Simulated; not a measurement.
The numbers below are computed, except where a source is named.
Species: neutral curium. Configuration: [Rn] 5f7 6d1 7s2. Code: a radial shooting solver on a logarithmic mesh with Libxc functionals. Model: scalar-relativistic Kohn-Sham, LDA (Slater exchange, Perdew-Wang correlation), spin-unpolarised, spherical densities, point nucleus.

Normalised radial functions P(r) = r R(r), r in bohr:

r,6s,5f,7s
0.0005249,0.0529,0.0000,0.0165
0.0007346,0.0655,0.0000,0.0204
0.00102,0.0798,0.0000,0.0248
0.001427,0.0963,0.0000,0.0300
0.001997,0.1135,0.0000,0.0353
0.002794,0.1294,0.0000,0.0403
0.003879,0.1399,0.0000,0.0435
0.005428,0.1394,0.0000,0.0434
0.007595,0.1190,0.0001,0.0370
0.01063,0.0694,0.0002,0.0216
0.01475,-0.0110,0.0007,-0.0035
0.02065,-0.1147,0.0022,-0.0357
0.02889,-0.1980,0.0067,-0.0616
0.04043,-0.1884,0.0194,-0.0586
0.05612,-0.0347,0.0505,-0.0107
0.07853,0.2058,0.1201,0.0642
0.1099,0.2812,0.2448,0.0873
0.1538,-0.0156,0.4054,-0.0056
0.2135,-0.3823,0.4982,-0.1191
0.2987,-0.1995,0.3648,-0.0590
0.418,0.4381,-0.0696,0.1390
0.585,0.4648,-0.6213,0.1314
0.812,-0.3716,-0.9451,-0.1404
1.136,-1.0252,-0.9042,-0.2741
1.59,-0.8397,-0.6318,-0.0088
2.225,-0.3459,-0.3441,0.3976
3.089,-0.0759,-0.1530,0.5869
4.322,-0.0073,-0.0526,0.4871
6.048,-0.0002,-0.0130,0.2503
8.464,0.0000,-0.0020,0.0745
11.75,0.0000,-0.0002,0.0119
16.44,0.0000,0.0000,0.0008

6s: eigenvalue -56.283 eV, 5 radial nodes at r = 0.0142, 0.0590, 0.152, 0.333, 0.715 bohr, <r> = 1.34 bohr, 90 % of the charge inside 1.91 bohr. 5f: eigenvalue -6.922 eV, 1 radial node at r = 0.400 bohr, <r> = 1.23 bohr, 90 % of the charge inside 1.98 bohr. 7s: eigenvalue -4.705 eV, 6 radial nodes at r = 0.0142, 0.0590, 0.152, 0.331, 0.696, 1.60 bohr, <r> = 3.79 bohr, 90 % of the charge inside 5.58 bohr.

Timing: the calculation behind this took 0.25 s of wall time on one thread (processor not recorded).
